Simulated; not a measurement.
Spin states of CuH2, started bent 150. Each multiplicity (2, 4) was relaxed separately from this start (or a copy with other small noise):

```xyz
3

Cu     0.0340     0.0043    -0.2722
H      1.5534    -0.0087     0.1404
H     -1.5874     0.0044     0.1318
```

Charge 0. Energies are electronic, without zero-point terms. Only these multiplicities were tried. The multiplicity alone is fixed; the spatial state is the one that the search reached.

Question: Give the order of the spin states from B3LYP (VWN5)/def2-TZVP (unrestricted).

Answer: Doublet < quartet. The doublet lies lowest; the quartet follows 90.2 kcal/mol above it.

```
state    ΔE (kcal/mol)  <S²>  point group                                                          bonding  Hessian
-------  -------------  ----  -----------  ---------------------------------------------------------------  -------
doublet            0.0  0.76          C2v                                           same bonds, bent, 122°  minimum
quartet           90.2  3.76          C2v  same bonds, bent, 61°, with the ligands H···H only 1.76 Å apart  minimum
```

- doublet: distances Cu1–H2 1.526 Å, Cu1–H3 1.526 Å; angles at Cu1 122°.
- quartet: distances Cu1–H2 1.737 Å, Cu1–H3 1.737 Å; angles at Cu1 61°.
